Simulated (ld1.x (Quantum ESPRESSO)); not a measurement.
PBEsol TM dataset for Zn (Z = 30), non-relativistic all-electron reference.

- Element: zinc
- Generator: ld1.x (Quantum ESPRESSO) 7.5
- Type: norm-conserving Troullier–Martins (Kleinman–Bylander form)
- Functional: PBEsol
- Relativity: non-relativistic
- Frozen core: [Ar]
- Valence charge: 12
- Reference configuration: 3d10 4s0 4p0 (charge +2)
- Partial waves: 4s (bound, empty): rc 1.60 bohr; 3d (bound): rc 0.90 bohr; 4p (bound, empty): rc 1.80 bohr
- Local potential: the p channel
- Core correction: Bessel-smoothed model core inside 0.60 bohr

All-electron outer shells of the reference configuration (PBEsol, non-relativistic, ld1.x):

```csv
shell,level (eV),outermost node (bohr),outermost maximum (bohr)
3p,-102.88,0.25,0.60
3d,-31.06,–,0.56
4s,-22.38,0.86,1.91
4p,-15.31,0.91,2.31
```

Problem. Does the generator finish with these settings?

Solution. No. ld1.x (Quantum ESPRESSO) 7.5 stopped with "run_pseudo: Errors in PS-KS equation": the pseudo-atom solver did not find the valence states with the expected number of nodes, which is the usual sign of a ghost state.

Timing: the calculation behind this lasted 0.21 s of wall time on one thread (processor not recorded).
